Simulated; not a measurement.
Reactions of CH$_{8}$NPSi, SMILES `CN([SiH3])P`.

Gas-phase electronic energies from the program, PBE0-D4/def2-TZVP geometries. CCSD(T)/CBS adds triple-zeta CCSD(T) − MP2 to the extrapolated MP2 energy (def2 sets, frozen cores). This one scheme is used for every species. DFT in def2-TZVPP. Triplets are unrestricted, without spin–orbit coupling. def2 core potentials past Kr. For Br, Cd, Ge, Se outer-core shells are correlated without core-valence functions, which leaves a few kJ/mol of doubt a bond. Scalar relativity is left out up to krypton. Each species was taken in one conformer, which may not be the lowest. Close contacts that the SMILES don't draw, and that count in the energies: Cl···Al 2.53 Å in `[AlH2][SiH2][SiH2]Cl`.

| reaction | CCSD(T)/CBS(def2) (kcal/mol) |
| --- | --- |
| `CN([SiH3])P` + `CB[SiH2]C` → `C[SiH2]P` + `CBN(C)[SiH3]` | -48.3 |
| `CN([SiH3])P` → `CNP` + `[SiH2]` | 68.6 |
| `CN([SiH3])P` + `[OH][Cd][OH]` → `[OH][Cd][O][SiH3]` + `CNP` | ? |
| `CN([SiH3])P` + `[F][Al]([SiH3])[SH]` → `C[S][Al]([F])[SiH3]` + `[SiH3]NP` | -4.9 |
| `CN([SiH3])P` + `[GeH3][SiH]1CS1` → `P[SiH]1CS1` + `C[N]([SiH3])[GeH3]` | -7.0 |
| `CN([SiH3])P` + `CO[SiH2]Br` → `[SiH3]O[SiH2]Br` + `CN(C)P` | -20.8 |
| `CN([SiH3])P` + H₂Se → `P[SeH]` + `CN[SiH3]` | ? |
| `CN([SiH3])P` + `[CH3][Al]([CH3])[NH2]` → `[CH3][Al]([NH2])[SiH3]` + `CN(C)P` | 25.0 |
| `CN([SiH3])P` + `[AlH2][SiH2][SiH2]Cl` → `[AlH2][SiH2]P` + `CN([SiH3])[SiH2]Cl` | ? |
| `CN([SiH3])P` → `[CH2]` (triplet) + `[SiH3]NP` | 94.3 |

Q: Fill in the missing values. (An estimate is asked.)

A: the program gave: `CN([SiH3])P` + `[OH][Cd][OH]` → `[OH][Cd][O][SiH3]` + `CNP`: -13.1 kcal/mol; `CN([SiH3])P` + H₂Se → `P[SeH]` + `CN[SiH3]`: -7.8 kcal/mol; `CN([SiH3])P` + `[AlH2][SiH2][SiH2]Cl` → `[AlH2][SiH2]P` + `CN([SiH3])[SiH2]Cl`: -19.6 kcal/mol.

Largest T1 diagnostic: 0.017, for `[OH][Cd][OH]`.

Wall times of runs on species here (3 to 15 atoms): PBE0-D4/def2-TZVPP single point (26 runs), 0.25 to 20 s each on 2 to 4 threads; PBE0-D4/def2-TZVP vibrational analysis (23 runs), 0.9 s to 9.5 min each on 2 to 4 threads, plus one NVIDIA H100 GPU for one of the runs. They ran on various AMD EPYC, Arm Neoverse and Intel Xeon processors (where recorded). Some hosts and some GPUs were shared, and the program was a development build.
